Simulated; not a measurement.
Consider the ligand exchange at the Si–O bond: `CC(C)(C)O[Si](Cl)(Cl)Cl` + NH₃ → `N[Si](Cl)(Cl)Cl` + tert-butanol.

Gas-phase electronic energies from the program, PBE0-D4/def2-TZVP geometries. CCSD(T)/CBS adds triple-zeta CCSD(T) − MP2 to the extrapolated MP2 energy (def2 sets, frozen cores). This one scheme is used for every species. DFT in def2-TZVPP. B3LYP here is the variant with VWN-RPA as its local correlation; programs differ in this. HSE06 is defined as in plane-wave codes. Each species was taken in one conformer, which may not be the lowest.

```tsv
level	ΔE (kJ/mol)
revPBE-D4	43.4
B3LYP-D4	50.3
HSE06	31.2
LC-ωPBE	32.7
```

Q: What does CCSD(T)/CBS give? (Estimate.)

A: The calculation gave: +46.3 kJ/mol. The listed levels differ from it by -2.9, 4.0, -15.1, -13.6 kJ/mol.

Largest T1 diagnostic among the species: 0.010.

From BLYP to BHLYP (50 % exact exchange), in def2-TZVPP and without D4, ΔE moves by +5.0 kJ/mol. The D4 term adds +16.7 kJ/mol with B3LYP and +10.6 kJ/mol with PBE0; it sums over pairs of atoms, weighted by their polarisabilities, and B3LYP, whose exchange is more repulsive, gets the larger term.

CCSD(T)/CBS has its own doubt, a few kJ/mol and more with outer-core shells, so smaller differences from it don't rank the levels.

Wall times of runs on species here: CCSD(T)/def2-TZVPP single point (4 runs), 1.6 s to 17 min each. They ran on 2 to 4 threads of various AMD EPYC and Arm Neoverse processors, plus one NVIDIA H100 GPU for one of the runs. Shared hosts and GPUs; development build.
